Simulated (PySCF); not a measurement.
Structure with atom numbers: `[F:1]/[CH:2]=[C:3]1/[CH2:4][C@@H:5]1[B:6]([F:7])[F:8]`. Each H is labelled by its parent atom. Ha(C4) is cis to B6 on the ring; Hb(C4) is trans to B6 on the ring.

Geometry: PBE0-D3(BJ)/def2-SVP; GIAO absolute shieldings from PySCF, gas phase, non-relativistic, averaged over equivalent atoms.

At PBE0/pcSseg-1 (156 basis functions, 24 s wall time on 1 thread of an Arm Neoverse N1, shared host):
```
 atoms  σ (ppm)
 F7/F8    251.5
    F1    301.1
    C2     35.1
    C3     76.0
    C4    174.8
    C5    181.9
    B6     73.1
 H(C2)    24.05
Hb(C4)    29.61
Ha(C4)    29.68
 H(C5)    30.31
```

Question: What do these become at PBE/pcSseg-2?

Answer: 
```csv
atoms,σ at PBE/pcSseg-2,change
F7/F8,241.8,-9.7
F1,281.1,-20.0
C2,26.7,-8.4
C3,68.4,-7.6
C4,167.5,-7.3
C5,174.3,-7.6
B6,66.7,-6.4
H(C2),23.86,-0.19
Hb(C4),29.38,-0.23
Ha(C4),29.43,-0.25
H(C5),30.02,-0.29
```

The largest change is at F1 (vinylic fluorine). Cost: 344 basis functions, 110 s wall time on 1 thread of an Arm Neoverse N1, shared host. The order of the carbon signals is the same at both levels.

A carbon bonded to boron is broadened by the quadrupolar boron nucleus and is often missing from a measured spectrum.
